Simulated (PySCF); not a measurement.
Isomers of C5H14BP, from PBE0-D3(BJ)/def2-SVP geometry optimisation, gas phase in PySCF. One conformer each, no zero-point energy, no frequencies.

Task: Which is lowest in electronic energy at this level?
A. `[BH3-:1][P@H+:2]([CH2:3][CH3:4])[CH:5]1[CH2:6][CH2:7]1` with B1–P2–C3–C4 179°, B1–P2–C5–C6 41°: A = 2750, B = 1599, C = 1183 MHz, dipole 5.06 D
B. `[BH3-:1][P+:2]([CH3:3])([CH3:4])[CH:5]1[CH2:6][CH2:7]1` with B1–P2–C5–C6 34°: A = 2817, B = 1556, C = 1539 MHz, dipole 5.05 D
C. `[CH3:1][C@H:2]1[CH2:3][C@H:4]([BH2-:5][PH3+:6])[CH2:7]1` with C3–C4–B5–P6 -52°, C1–C2–C3–C4 139°, C2–C3–C4–B5 104°, C3–C4–C7–C2 16°, C1–C2–C7–C4 -139°: A = 3501, B = 1260, C = 1114 MHz, dipole 3.64 D

Result: B. That is `[BH3-][P+](C)(C)C1CC1`, 9.2 kcal/mol below the next.

```tsv
SMILES	mapped SMILES	E (Eh)	relative (kcal/mol)	relative (kJ/mol)	dipole (D)
[BH3-][P+](C)(C)C1CC1	[BH3-:1][P+:2]([CH3:3])([CH3:4])[CH:5]1[CH2:6][CH2:7]1	-564.48865	0.0	0.0	5.05
[BH3-][P@H+](CC)C1CC1	[BH3-:1][P@H+:2]([CH2:3][CH3:4])[CH:5]1[CH2:6][CH2:7]1	-564.47396	9.2	38.6	5.06
C[C@H]1C[C@H]([BH2-][PH3+])C1	[CH3:1][C@H:2]1[CH2:3][C@H:4]([BH2-:5][PH3+:6])[CH2:7]1	-564.46005	17.9	75.1	3.64
```

As drawn, the lowest has a three-membered ring, which the highest lacks; the highest has a four-membered ring, which the lowest lacks.

Timing: 3 timed runs behind this (PBE0-D3(BJ)/def2-SVP geometry optimisation; inputs of 21 atoms) took 90 s to 1.9 min of wall time each, on one thread of Arm Neoverse V1 or Arm Neoverse V2 (where recorded). Some hosts were shared with other jobs.
